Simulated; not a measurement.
Frontier orbitals of C$_{2}$H$_{9}$FInN (`[CH3][In-]([CH3])([NH3+])[F]`).

Total charge 0; spin multiplicity 1. Correlated methods include outer-core shells of In, which these sets cover unevenly. In: def2 effective core potential. The structure was optimised at the PBE0-D4/def2-TZVP level. It is one conformer, not always the lowest. Basis def2-TZVPP.

```
 functional  HOMO (eV)  LUMO (eV)  gap (eV)
LDA (SPW92)      -6.07      -0.98      5.09
        PBE      -5.87      -0.86      5.01
       PBE0      -7.10      -0.08      7.02
    ωB97M-V      -9.28       1.12     10.40
```

A quarter of exact exchange (PBE0) shifts PBE's HOMO by −1.23 eV and its LUMO by +0.78 eV; full exchange at long range (ωB97M-V) shifts them by −3.41 and +1.98 eV. The gap opens from 5.01 to 10.40 eV, since occupied levels lose self-interaction and empty ones feel all the electrons. A positive LUMO is unbound and depends on the basis.

Wall times of runs on this molecule (14 atoms): PBE0-D4/def2-TZVPP single point, 4.3 s; PBE0-D4/def2-TZVP vibrational analysis, 4.5 min. They ran on 4 threads of Arm Neoverse V2. The hosts were shared, so the times are rough. The program was a development build.
